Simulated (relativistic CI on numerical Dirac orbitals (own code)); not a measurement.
# Ts45+: q coefficients and field-shift factors

These numbers are calculated, not measured: Dirac-Coulomb-Breit CI, separate exchange-only KLI orbitals for each configuration, derivatives by finite differences, unscaled Slater integrals, QED left out (own radial code, finite nucleus).

Configuration list (outside the closed core [Kr] 4d10 4f14 5s2): 5p6 5d4, 5p6 5d3 5f, 5p5 5d5, 5p6 5d2 5f2, 5p6 5d2 6s2. Levels of other configurations are missing.

With x = (α/α₀)² − 1 an excitation energy changes as ω = ω₀ + qx; K = 2q/ω₀ is the relative enhancement. Terms are leading LS components, so labels can repeat. The field-shift factor is F = δν/δ⟨r²⟩ for the transition from the lowest level.

Lowest level 5p6 5d4 3P_0.

```tsv
Level	ω₀ (cm⁻¹)	q (cm⁻¹)	F (GHz/fm²)
5p6 5d4 5D_1	393414	429200	247
5p6 5d4 3F_4	434396	427900	252
5p6 5d4 5D_2	443084	432200	256
5p6 5d4 3F_3	452225	430900	256
5p6 5d4 5D_2	811825	855100	497
5p6 5d4 5D_0	812998	858100	499
5p6 5d4 3H_4	826732	858400	500
5p6 5d4 5D_3	830154	859100	501
5p6 5d4 3H_5	845038	856300	502
5p6 5d4 3D_1	856663	860000	505
5p6 5d4 1I_6	857558	856000	503
5p6 5d4 3F_3	864865	855500	504
5p6 5d4 3G_4	871707	857700	506
5p6 5d4 3F_2	873756	858200	507
5p6 5d4 3F_2	908076	857900	514
5p6 5d4 3F_4	925824	859500	515
5p6 5d4 1D_2	963344	863000	523
5p6 5d4 1S_0	1012787	867000	534
5p6 5d4 5D_4	1245977	1.287e+06	751
5p6 5d4 3F_3	1247458	1.286e+06	751
5p6 5d4 3D_1	1261082	1.286e+06	753
5p6 5d4 3G_5	1272491	1.288e+06	755
5p6 5d4 3H_6	1276684	1.287e+06	755
```

At this charge energies of transitions that change n are usually good to better than 1 %, and those within a shell (Δn = 0) to a few per cent.

Q: Which transition from the lowest level has the largest |K|?

A: 5p6 5d4 5D_1 at 393414 cm⁻¹, K = 2.18.
